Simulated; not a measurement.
The numbers below are computed, except where a source is named.
Task: All-electron atom: Pa in [Rn] 5f2 6d1 7s2 (the NIST ground configuration). Level of theory: Dirac Kohn-Sham, PBEsol, spin-unpolarised, spherical densities, point nucleus; open shells are shared between the two j in proportion to 2j + 1 (a radial shooting solver on a logarithmic mesh with Libxc functionals). Some entries of the table are withheld. Estimate them.

orbital,occ.,eigenvalue (hartree),<1/r> (bohr^-1)
1s1/2,2,-4143.763,120.6
2s1/2,2,-770.6430,30.40
2p1/2,2,-742.7099,30.29
2p3/2,4,-609.4672,22.50
3s1/2,2,-193.7538,11.07
3p1/2,2,-181.0960,10.96
3p3/2,4,-150.4868,8.900
3d3/2,4,-130.4183,(1)
3d5/2,6,-124.1741,(2)
4s1/2,2,(3),4.739
4p1/2,2,-43.29609,4.624
4p3/2,4,-35.35810,3.915
4d3/2,4,-26.31335,3.734
4d5/2,6,-24.84987,3.587
4f5/2,6,-12.97085,3.315
4f7/2,8,-12.59359,3.260
5s1/2,2,-10.77620,2.092
5p1/2,2,-8.59660,1.978
5p3/2,4,-6.74545,1.717
5d3/2,4,-3.56554,1.492
5d5/2,6,-3.29288,1.437
6s1/2,2,-1.67159,0.8800
6p1/2,2,-1.04908,0.7759
6p3/2,4,-0.74813,0.6665
7s1/2,2,-0.15440,0.3047
6d3/2,0.4,(4),0.4050
5f5/2,0.857143,-0.09802,0.8626
6d5/2,0.6,(5),0.3797
5f7/2,1.14286,-0.07240,0.8340
7p1/2,0,-0.05829,0.2302
7p3/2,0,-0.03727,0.1962

Result: 
(1) 3d3/2 <1/r> (bohr^-1): 8.805
(2) 3d5/2 <1/r> (bohr^-1): 8.385
(3) 4s1/2 eigenvalue (hartree): -48.97012
(4) 6d3/2 eigenvalue (hartree): -0.09845
(5) 6d5/2 eigenvalue (hartree): -0.08139

Time and hardware: the run behind this took 0.35 s on one thread (processor not recorded).
